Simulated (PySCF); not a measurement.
Geometry:
| atom | x (Å) | y (Å) | z (Å) |
| --- | --- | --- | --- |
| Ga1 | 0.010 | -0.008 | 0.001 |
| C2 | 0.000 | -0.008 | 1.975 |
| N3 | 0.000 | -0.009 | 3.136 |
| C4 | 1.874 | -0.013 | -0.643 |
| N5 | 2.972 | -0.013 | -1.022 |
| C6 | -0.906 | 1.607 | -0.670 |
| N7 | -1.441 | 2.557 | -1.069 |
| C8 | -0.917 | -1.617 | -0.668 |
| N9 | -1.459 | -2.565 | -1.066 |

Total charge -1.

Geometry: PBE0-D3(BJ)/def2-SVP; GIAO shifts from PySCF, gas phase, non-relativistic, averaged over equivalent atoms.

At PBE/pcSseg-1 (pcSseg-2 on Ga) (199 basis functions, 29 s wall time on 1 thread of an Intel Xeon 6975P-C, shared host):
| atoms | δ (ppm) |
| --- | --- |
| Ga1 | 144.7 |
| C2/C4/C6/C8 | 125.6 |
| N3/N5/N7/N9 | 343.3 |

δ = σ(ref) − σ, references computed at the same level: ⁷¹Ga (σref 1747.17) against [Ga(H2O)6]3+; TMS for ¹³C (σref 180.03); NH3 for ¹⁵N (σref 265.06).

Q: Predict the values at PBE0/pcSseg-1 (pcSseg-2 on Ga) on the same geometry.

A: 
```json
{"atoms": "Ga1", "δ at PBE0/pcSseg-1 (pcSseg-2 on Ga)": "161.2", "change": "+16.5"}
{"atoms": "C2/C4/C6/C8", "δ at PBE0/pcSseg-1 (pcSseg-2 on Ga)": "132.0", "change": "+6.4"}
{"atoms": "N3/N5/N7/N9", "δ at PBE0/pcSseg-1 (pcSseg-2 on Ga)": "350.1", "change": "+6.8"}
```

Scale: ⁷¹Ga (σref 1817.03) against [Ga(H2O)6]3+; TMS for ¹³C (σref 184.41); ¹⁵N (σref 265.67) vs NH3 (reference shieldings calculated alike).

The largest change is at Ga1 (Ga bonded to 4 C). Cost: 199 basis functions, 28 s wall time on 1 thread of an Intel Xeon 6975P-C, shared host.

Relativistic effects, spin–orbit coupling among them, are left out; they matter for Ga and for the light atoms bonded to it. Experimental scales use liquid or dissolved standards, which lie at an offset from isolated NH3 (liquid NH3: subtract about 20 ppm). Unscaled 15N shifts of sp2 nitrogen come out 20 to 40 ppm too high even then.
